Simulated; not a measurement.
Isolated molecules relaxed with PBE0-D4/def2-TZVP; ΔE leaves out vibrations. CCSD(T)/CBS adds triple-zeta CCSD(T) − MP2 to the extrapolated MP2 energy (def2 sets, frozen cores). Functionals use def2-TZVPP. Elements past krypton have def2 core potentials. For Ge, Sn outer-core shells are correlated without core-valence functions, which leaves a few kJ/mol of doubt a bond. Scalar relativity is left out up to krypton. One conformer a species, not always the lowest.

`BO[SiH2][GeH2][F]` + `[CH3][SnH2][SiH3]` → `[BH2][SnH]([CH3])[SiH3]` + `O[SiH2][GeH2][F]`  (formal exchange of groups at a B–O bond)

Is it downhill or uphill in electronic energy at CCSD(T)/CBS, and by how much? (Best estimate.)

Computed: Uphill: ΔE = +142.2 kJ/mol.

What do these levels give: PBE-D4, r2SCAN-D4, ωB97M-V, PBE, r2SCAN, HF/def2-QZVPP? (An estimate is asked.)

Computed: PBE-D4 139.0, r2SCAN-D4 145.4, ωB97M-V 149.5, PBE 139.7, r2SCAN 145.6, HF/def2-QZVPP 167.8 kJ/mol.

Largest T1 diagnostic among the species: 0.013.

In def2-TZVPP, CCSD(T) changes the Hartree–Fock value by −19.0 kJ/mol (the triples alone add −1.6 kJ/mol) and MP2 changes it by −19.8 kJ/mol. From PBE to PBE0 (25 % exact exchange), in def2-TZVPP and without D4, ΔE moves by +3.4 kJ/mol.

Wall-clock times of runs on species here (9 to 13 atoms): PBE-D4/def2-TZVPP single point (4 runs), 2 to 3.3 s each; CCSD(T)/def2-TZVPP single point (4 runs), 2 to 6.1 min each. They ran on 4 threads of Arm Neoverse V1 or Intel Xeon Platinum 8559C (where recorded). Some hosts were shared with other jobs. The program was a development build.
